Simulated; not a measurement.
Spin polarisation of the 4d7 shell in neutral ruthenium. Start: [Kr] 4d(up 3.5, down 3.5) 5s(up 0.5, down 0.5); electrons of 4d are moved from spin down to spin up, other shells keep equal spins. Calculated with a radial shooting solver on a logarithmic mesh with Libxc functionals: non-relativistic Kohn-Sham, r2SCAN, spin-polarised, spherical densities, point nucleus; meta-GGA in the generalised Kohn-Sham scheme. Estimate the energy gained and the exchange splitting at a moment of 3 Bohr magnetons.

Answer. At moment 3 the spin-polarisation energy is -1.896 eV and the 4d exchange splitting 2.535 eV, that is 0.845 eV per Bohr magneton; E = -I m^2/4 would give I = 0.843 eV.

Timing: two timed runs behind this took 0.26 s of wall time each, on one thread (processor not recorded).
